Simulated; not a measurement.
Reactions of H6OSSi2 (`O[SiH2]S[SiH3]`).

Program: an electronic-structure code. Geometries: PBE0-D4/def2-TZVP. ΔE: electronic, gas phase. CCSD(T)/CBS adds triple-zeta CCSD(T) − MP2 to the extrapolated MP2 energy (def2 sets, frozen cores). This one scheme is used for every species. Functionals use def2-TZVPP. No spin–orbit coupling; open shells (•) take unrestricted orbitals. For Ge, Mg outer-core shells are correlated without core-valence functions, which leaves a few kJ/mol of doubt a bond. Scalar relativity is left out up to krypton. One conformer a species, not always the lowest.

```csv
reaction,CCSD(T)/CBS(def2) (kcal/mol)
`O[SiH2]S[SiH3]` + `PS` → `O[SiH2]PS` + `[SiH3]S`,12.4
`O[SiH2]S[SiH3]` + `C=C[SiH2]N` → `C=C[SiH2]O` + `N[SiH2]S[SiH3]`,0.4
`O[SiH2]S[SiH3]` + `BN[SiH3]` → `BN([SiH3])[SiH3]` + `O[SiH2]S`,5.1
`O[SiH2]S[SiH3]` + `[OH][GeH2][NH][SiH](O)O` → `O[SiH2][NH][GeH2][OH]` + `O[SiH](O)S[SiH3]`,3.6
`O[SiH2]S[SiH3]` + `CO[Si](Cl)(Cl)Cl` → `[SiH3]O[Si](Cl)(Cl)Cl` + `CS[SiH2]O`,?
`O[SiH2]S[SiH3]` + `NB1C[SiH2]1` → `N[SiH](O)S[SiH3]` + `B1C[SiH2]1`,13.3
`O[SiH2]S[SiH3]` + `OCO[SiH2]F` → `OCO[SiH3]` + `O[SiH2]S[SiH2]F`,?
`O[SiH2]S[SiH3]` + `[OH]`• → `O[SiH2]S[SiH2]`• + H₂O,-30.7
`O[SiH2]S[SiH3]` + `[NH2][Al]([NH2])[O][SiH3]` → `O[SiH2]S[SiH2][SiH3]` + `[NH2][Al]([NH2])[OH]`,26.7
`O[SiH2]S[SiH3]` + `C[O][MgH]` → `CO[SiH2]S[SiH3]` + `[OH][MgH]`,?
```

Problem. Fill in the missing values. (An estimate is asked.)

Solution. The calculation gave: `O[SiH2]S[SiH3]` + `CO[Si](Cl)(Cl)Cl` → `[SiH3]O[Si](Cl)(Cl)Cl` + `CS[SiH2]O`: -19.5 kcal/mol; `O[SiH2]S[SiH3]` + `OCO[SiH2]F` → `OCO[SiH3]` + `O[SiH2]S[SiH2]F`: +5.7 kcal/mol; `O[SiH2]S[SiH3]` + `C[O][MgH]` → `CO[SiH2]S[SiH3]` + `[OH][MgH]`: -1.2 kcal/mol.

Largest T1 diagnostic: 0.015, for `O[SiH2]S[SiH2]`•.

Wall-clock times of runs on species here (2 to 13 atoms): PBE0-D4/def2-TZVPP single point (31 runs), 0.2 to 12 s each on 2 to 4 threads, plus one NVIDIA H100 GPU for 3 of the runs; PBE0-D4/def2-TZVP vibrational analysis (24 runs), 0.8 s to 5.3 min each on 2 to 4 threads. They ran on various AMD EPYC, Arm Neoverse and Intel Xeon processors (where recorded). Some hosts and some GPUs were shared, and the program was a development build.
